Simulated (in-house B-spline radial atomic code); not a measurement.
# Ionising the hassium ion Hs³¹⁺ with different functionals

Computed with a B-spline radial code for spherical atoms: scalar-relativistic (spin-free X2C) Hamiltonian, Fermi nucleus of rms radius 5.96664 fm, spin-polarised at highest spin, spherical fractional occupations for the functionals. The ionisation energy is the difference of two self-consistent energies, [Xe] 4f14 5d9 → [Xe] 4f14 5d8, without Breit or QED terms; ε is the level of the shell that loses the electron (its least bound occupied spin orbital). There is no spin-orbit coupling in this Hamiltonian.

Hybrids are left out here: with spherical fractional occupations of an open shell their exact exchange keeps a self-interaction that integer-occupation calculations don't have.

```tsv
method	rung	ΔSCF (eV)	-ε(5d) (eV)
LDA PW92	LDA	1034.63	1015.36
PBE	GGA	1034.42	1015.24
OLYP	GGA	1036.44	1017.27
PBEsol	GGA	1034.39	1015.18
SCAN	meta-GGA	1035.49	1016.58
TPSS	meta-GGA	1034.57	1015.45
```

Question: How do they compare with the NIST value?

Answer: NIST lists 1020 eV ± 4 (tabulated theory, ground level to ground level). Errors run from +14.39 to +16.44 eV. The correlated functionals all miss on the same side by more than they spread, so the cause is common to them (spin-orbit coupling, Breit-QED terms, multiplet and fine-structure energies, or a listed next ion that isn't the cheapest removal here) and closeness doesn't rank the functionals.

Cost: 6 timed runs behind this took 0.27 to 0.51 s of wall time each (median 0.33 s), on one thread (processor not recorded).
